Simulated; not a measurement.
Consider the cleavage of the Si–Al bond: `[CH3][Al]([SiH3])[Cl]` + `CC=N` → `C/C=N\[SiH3]` + `[CH3][AlH][Cl]`.

Gas-phase electronic energies from the program, PBE0-D4/def2-TZVP geometries. CCSD(T)/CBS adds triple-zeta CCSD(T) − MP2 to the extrapolated MP2 energy (def2 sets, frozen cores). Functionals use def2-TZVPP. One conformer a species, not always the lowest.

(1) Is it downhill or uphill in electronic energy at CCSD(T)/CBS, and by how much? (Estimate.)

(2) What do these levels give: r2SCAN-D4, PBE, BLYP, RPA@PBE/def2-TZVPP, MP2/def2-SVP, CCSD(T)/def2-SVP? (Estimate.)

Largest T1 diagnostic among the species: 0.013.

## Answers

(1) The calculation gave: Downhill: ΔE = -21.0 kJ/mol.

(2) The calculation gave: r2SCAN-D4 -20.0, PBE -5.9, BLYP -20.1, RPA@PBE/def2-TZVPP -18.3, MP2/def2-SVP -23.4, CCSD(T)/def2-SVP -13.4 kJ/mol.

Leaving LDA and LC-ωPBE aside and taking each functional with its dispersion term where it has one, the values, not all of them listed here, spread over 22.7 kJ/mol, from B97M-V to PBE-D4. LDA lies −7.5 kJ/mol from PBE without D4. From PBE to PBE0 (25 % exact exchange), in def2-TZVPP and without D4, ΔE moves by −4.1 kJ/mol. At CCSD(T), def2-SVP lies +7.6 kJ/mol from the extrapolated value and def2-TZVPP +2.2 kJ/mol.

Wall times of runs on species here (7 to 11 atoms): CCSD(T)/def2-SVP single point (4 runs), 0.8 to 3.5 s each; PBE0-D4/def2-TZVP vibrational analysis (4 runs), 29 s to 2.7 min each. They ran on 2 threads of Intel Xeon at 2.8 GHz (where recorded). Some hosts were shared, and the program was a development build.
